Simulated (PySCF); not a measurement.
Cl$_{2}$Te, charge +1, doublet, geometry from GFN2-xTB (a state made from the parent by changing its charge; the spin is typed, not shown lowest) (all electrons, no relativity), with bond 2-1 at 1.4 times its length.

Here is a job for PySCF.
```python
from pyscf import gto, scf, mcscf
import numpy

mol = gto.M(
    atom='''
Te    0.017188   -0.013820    0.555727
Cl    1.539922    1.941942   -1.413759
Cl   -1.157430   -1.340880   -0.848822
''',
    basis='sto-3g',
    charge=1,
    spin=1,
    verbose=4,
)

mf = scf.ROHF(mol)
mf.kernel()
mc = mcscf.CASSCF(mf, 4, 3)
mc.fix_spin_(ss=0.75)
mc.kernel()
occ = numpy.linalg.eigvalsh(mc.fcisolver.make_rdm1(mc.ci, mc.ncas, mc.nelecas))[::-1]
ss = mc.fcisolver.spin_square(mc.ci, mc.ncas, mc.nelecas)[0]
print('natural occupations', occ.round(4), ' <S^2>', round(ss, 4))
```

Problem. Estimate the natural occupations of the active orbitals that CASSCF(3,4)/STO-3G (PySCF) returns for this input.

Solution. 1.53, 1.00, 0.47, 0.00

Problem. What SCF-reference Mulliken (on the basis functions themselves) charges in atom order does CASSCF(3,4)/STO-3G give?

Solution. Te1 1.00, Cl2 0.09, Cl3 -0.09

Problem. What total energy does CASSCF(3,4)/STO-3G give?

Solution. -7456.0349 Eh

Problem. Predict the nuclear repulsion energy from CASSCF(3,4)/STO-3G.

Solution. 390.3090 Eh

Problem. Give the number of basis functions at the level CASSCF(3,4)/STO-3G.

Solution. 45

These values belong to the state on which the SCF converged, which isn't shown to be the lowest.
